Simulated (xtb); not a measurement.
xtb input (GFN2-xTB) for TlI in a triplet state, an excited state (the molecule's ground state is a closed-shell singlet):

```bash
xtb mol.xyz --gfn 2 --ohess tight --chrg 0 --uhf 2
```
mol.xyz:
```
2

Tl    -0.96970250    -0.65830789    -0.78603350
I      0.95286855     0.65660898     0.79364136
```

Output:

```
-----------------------------------------------------------
     |                   =====================                   |
     |                           x T B                           |
     |                   =====================                   |
     |                         S. Grimme                         |
     |          Mulliken Center for Theoretical Chemistry        |
     |                    University of Bonn                     |
      -----------------------------------------------------------

   xtb is free software: you can redistribute it and/or modify it under
   the terms of the GNU Lesser General Public License as published by
   the Free Software Foundation, either version 3 of the License, or
   (at your option) any later version.

   xtb is distributed in the hope that it will be useful,
   but WITHOUT ANY WARRANTY; without even the implied warranty of
   MERCHANTABILITY or FITNESS FOR A PARTICULAR PURPOSE.  See the
   GNU Lesser General Public License for more details.

   Cite this work as:
   * C. Bannwarth, E. Caldeweyher, S. Ehlert, A. Hansen, P. Pracht,
     J. Seibert, S. Spicher, S. Grimme, WIREs Comput. Mol. Sci., 2020, 11,
     e01493. DOI: 10.1002/wcms.1493

   for GFN2-xTB:
   * C. Bannwarth, S. Ehlert and S. Grimme., J. Chem. Theory Comput., 2019,
     15, 1652-1671. DOI: 10.1021/acs.jctc.8b01176
   for GFN1-xTB:
   * S. Grimme, C. Bannwarth, P. Shushkov, J. Chem. Theory Comput., 2017,
     13, 1989-2009. DOI: 10.1021/acs.jctc.7b00118
   for GFN0-xTB:
   * P. Pracht, E. Caldeweyher, S. Ehlert, S. Grimme, ChemRxiv, 2019, preprint.
     DOI: 10.26434/chemrxiv.8326202.v1
   for GFN-FF:
   * S. Spicher and S. Grimme, Angew. Chem. Int. Ed., 2020, 59, 15665-15673.
     DOI: 10.1002/anie.202004239

   for ALPB and GBSA implicit solvation:
   * S. Ehlert, M. Stahn, S. Spicher, S. Grimme, J. Chem. Theory Comput.,
     2021, 17, 4250-4261. DOI: 10.1021/acs.jctc.1c00471

   for ddCOSMO and CPCM-X implicit solvation:
   * M. Stahn, S. Ehlert, S. Grimme, J. Phys. Chem. A,
     2023, XX, XXXX-XXXX. DOI: 10.1021/acs.jpca.3c04382

   for DFT-D4:
   * E. Caldeweyher, C. Bannwarth and S. Grimme, J. Chem. Phys., 2017,
     147, 034112. DOI: 10.1063/1.4993215
   * E. Caldeweyher, S. Ehlert, A. Hansen, H. Neugebauer, S. Spicher,
     C. Bannwarth and S. Grimme, J. Chem. Phys., 2019, 150, 154122.
     DOI: 10.1063/1.5090222
   * E. Caldeweyher, J.-M. Mewes, S. Ehlert and S. Grimme, Phys. Chem. Chem. Phys.
     2020, 22, 8499-8512. DOI: 10.1039/D0CP00502A

   for sTDA-xTB:
   * S. Grimme and C. Bannwarth, J. Chem. Phys., 2016, 145, 054103.
     DOI: 10.1063/1.4959605

   in the mass-spec context:
   * V. Asgeirsson, C. Bauer and S. Grimme, Chem. Sci., 2017, 8, 4879.
[...]

 ---------------------------------------------------------------------------
     #   Z sym  total        # sym  WBO       # sym  WBO       # sym  WBO
 ---------------------------------------------------------------------------
     1  81 Tl   0.344 --     2 I    0.344
     2  53 I    0.344 --     1 Tl   0.344
 ---------------------------------------------------------------------------

Topologies differ in total number of bonds
Writing topology from bond orders to xtbtopo.mol

molecular dipole:
                 x           y           z       tot (Debye)
 q only:        0.394       0.269       0.324
   full:        0.036       0.024       0.029       0.132
molecular quadrupole (traceless):
Molecule has the following symmetry elements: (Cinf) (sigma)
It seems to be the Cinfv point group
                xx          xy          yy          xz          yz          zz
 q only:       -0.014      -0.007       0.003      -0.003       0.002       0.011
  q+dip:       -0.401      -0.958       0.345      -1.150      -0.786       0.056
   full:       -0.195      -0.465       0.168      -0.558      -0.381       0.028

           -------------------------------------------------
          |                Geometry Summary                 |
           -------------------------------------------------

      molecular mass/u    :      331.2878847
   center of mass at/Å    :       -0.2690577      -0.1791090      -0.2103481
  moments of inertia/u·Å² :       -0.3576699E-13   0.8334820E+03   0.8334820E+03
rotational constants/cm⁻¹ :       -0.4713182E+15   0.2022555E-01   0.2022555E-01

           -------------------------------------------------
          |               Frequency Printout                |
           -------------------------------------------------
 vibrational frequencies (cm⁻¹)
eigval :        0.00     0.00     0.00     0.00     0.00    87.19
 reduced masses (amu)
   1:174.70   2:174.70   3:174.70   4:156.58   5:156.58   6:156.58
 IR intensities (km·mol⁻¹)
   1:  0.00   2:  0.00   3:  0.00   4:  0.00   5:  0.00   6:  0.20
 Raman intensities (Ä⁴*amu⁻¹)
   1:  0.00   2:  0.00   3:  0.00   4:  0.00   5:  0.00   6:  0.00
 output can be read by thermo (or use thermo option).
 writing <g98.out> molden fake output.
 recommended (thermochemical) frequency scaling factor: 1.0
           -------------------------------------------------
          |             Thermodynamic Functions             |
           -------------------------------------------------

cin symmetry found (for desy threshold:  0.10E+00) used in thermo

          ...................................................
          :                      SETUP                      :
          :.................................................:
          :  # frequencies                           1      :
          :  # imaginary freq.                       0      :
          :  linear?                              true      :
          :  only rotor calc.                    false      :
          :  symmetry                              cin      :
          :  rotational number                       1      :
          :  scaling factor                  1.0000000      :
          :  rotor cutoff                   50.0000000 cm⁻¹ :
          :  imag. cutoff                  -20.0000000 cm⁻¹ :
          :.................................................:

    mode    ω/cm⁻¹     T·S(HO)/kcal·mol⁻¹    T·S(FR)/kcal·mol⁻¹   T·S(vib)
   ------------------------------------------------------------------------
       1     87.19    -1.10975 ( 90.24%)    -0.89171 (  9.76%)    -1.08847
   ------------------------------------------------------------------------

   temp. (K)  partition function   enthalpy   heat capacity  entropy
                                   cal/mol     cal/K/mol   cal/K/mol   J/K/mol
 298.15  VIB   2.91                  476.568      1.864      3.651
         ROT  0.102E+05              592.502      1.987     20.339
         INT  0.298E+05             1069.069      3.851     23.990
         TR   0.583E+28             1481.254      4.968     43.269
         TOT                        2550.3233     8.8195    67.2585   281.4096

       T/K    H(0)-H(T)+PV         H(T)/Eh          T*S/Eh         G(T)/Eh
   ------------------------------------------------------------------------
    298.15    0.406420E-02    0.426283E-02    0.319567E-01   -0.276938E-01
   ------------------------------------------------------------------------

         :::::::::::::::::::::::::::::::::::::::::::::::::::::
         ::                  THERMODYNAMIC                  ::
         :::::::::::::::::::::::::::::::::::::::::::::::::::::
         :: total free energy          -5.262006518937 Eh   ::
         ::.................................................::
         :: total energy               -5.234312670182 Eh   ::
         :: zero point energy           0.000198635429 Eh   ::
Note: The following floating-point exceptions are signalling: IEEE_DENORMAL
normal termination of xtb
         :: G(RRHO) w/o ZPVE           -0.027892484184 Eh   ::
         :: G(RRHO) contrib.           -0.027693848755 Eh   ::
         :::::::::::::::::::::::::::::::::::::::::::::::::::::

optimized geometry written to: xtbopt.xyz

           -------------------------------------------------
          | TOTAL ENERGY               -5.234312670182 Eh   |
          | TOTAL ENTHALPY             -5.230049835883 Eh   |
          | TOTAL FREE ENERGY          -5.262006518937 Eh   |
          | GRADIENT NORM               0.000002434700 Eh/α |
          | HOMO-LUMO GAP               0.000000024391 eV   |
           -------------------------------------------------

------------------------------------------------------------------------
------------------------------------------------------------------------
 total:
 SCF:
 ANC optimizer:
 analytical hessian:
```
